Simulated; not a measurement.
Program: an electronic-structure code. Geometries: PBE0-D4/def2-TZVP. ΔE: electronic, gas phase. CCSD(T)/CBS adds triple-zeta CCSD(T) − MP2 to the extrapolated MP2 energy (def2 sets, frozen cores). Functionals use def2-TZVPP. For Ge outer-core shells are correlated without core-valence functions, which leaves a few kJ/mol of doubt a bond. Scalar relativity is left out up to krypton. Each species was taken in one conformer, which may not be the lowest.

`F[SiH2][O][GeH2][Cl]` + `C[SiH2]N[SiH2]Cl` → `C[SiH2]N[SiH2]F` + `Cl[SiH2][O][GeH2][Cl]`  (redistribution)

```csv
level,ΔE (kJ/mol),difference from CCSD(T)/CBS
PBE-D4,0.3,0.2
r2SCAN-D4,0.3,0.2
PBE0-D4,0.7,0.6
ωB97X-V,0.0,-0.1
ωB97M-V,-0.2,-0.3
PBE,0.3,0.2
r2SCAN,0.2,0.1
HF/def2-TZVPP,2.2,2.1
MP2/def2-TZVPP,0.3,0.2
SCS-MP2/def2-TZVPP,0.5,0.4
CCSD/def2-TZVPP,0.7,0.6
CCSD(T)/def2-TZVPP,0.4,0.3
HF/def2-QZVPP,2.4,2.3
MP2/def2-QZVPP,0.2,0.1
SCS-MP2/def2-QZVPP,0.5,0.4
CCSD/CBS(def2),0.4,0.3
CCSD(T)/CBS,0.1,0
```

Largest T1 diagnostic among the species: 0.011.

CCSD(T)/CBS has its own doubt, a few kJ/mol and more with outer-core shells, so smaller differences from it don't rank the levels.

Wall-clock times of runs on species here (9 to 13 atoms): PBE-D4/def2-TZVPP single point (4 runs), 1.8 to 3.6 s each; CCSD(T)/def2-TZVPP single point (4 runs), 2.2 to 5.3 min each. They ran on 4 threads of various Arm Neoverse and Intel Xeon processors. The hosts were shared with other jobs. The program was a development build.
